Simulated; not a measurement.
Values are calculated unless marked as measured or tabulated.
All-electron atom: Rn8+ in [Xe] 4f14 5d10.

Code: a radial shooting solver on a logarithmic mesh with Libxc functionals. Model: scalar-relativistic Kohn-Sham, BLYP, spin-polarised, spherical densities, finite nucleus; Fermi nuclear charge, rms radius 5.6915 fm.

Energy parts (eV):
part                       energy
total                  -640378.97
kinetic                 733836.06
electron-nucleus      -1598001.57
Hartree                 235140.62
exchange-correlation    -11354.09

Orbitals (lengths in bohr, moments of r in powers of bohr; r(max) is where P^2 peaks):
orbital  occ.  eigenvalue (eV)      <r>       <r^4>  <1/r>    r(max)
1s          2        -98666.50  0.01504   2.784e-07  109.2  0.009128
2s          2        -18054.60  0.06326  0.00003935  25.70   0.05342
2p          6        -15332.91  0.05799  0.00003374  22.18   0.04490
3s          2        -4506.542   0.1632    0.001399  9.516    0.1508
3p          6        -3736.543   0.1660    0.001598  8.506    0.1519
3d         10        -2996.855   0.1506    0.001228  7.950    0.1239
4s          2        -1153.061   0.3567     0.02954  4.124    0.3374
4p          6        -900.7754   0.3816     0.04006  3.681    0.3576
4d         10        -623.0710   0.3986     0.05213  3.319    0.3621
4f         14        -320.3855   0.4066     0.07121  2.954    0.3205
5s          2        -303.7996   0.7662      0.6080  1.798    0.7186
5p          6        -229.5477   0.8636       1.007  1.556    0.7985
5d         10        -146.3785    1.039       2.256  1.260    0.9260

The highest occupied level is 5d at -146.38 eV. For comparison, the ionisation energy in NIST's Atomic Spectra Database is 154 eV (theoretical). In exact Kohn-Sham theory the highest level is minus the ionisation energy, but local and semilocal functionals leave it too shallow, through self-interaction and a potential that decays too fast; potentials with the right tail come closer. The electron density at the nucleus is 4.095e+06 e/bohr^3 (large components only). Summed over all electrons, <r^2> = 24.96 bohr^2, which gives a Langevin (diamagnetic) susceptibility term of -19.8 x 10^-6 cm^3/mol.

Beside tabulated values, note that scalar-relativistic runs lack spin-orbit coupling.

Cost: the calculation behind this needed 0.26 s on one thread (processor not recorded).
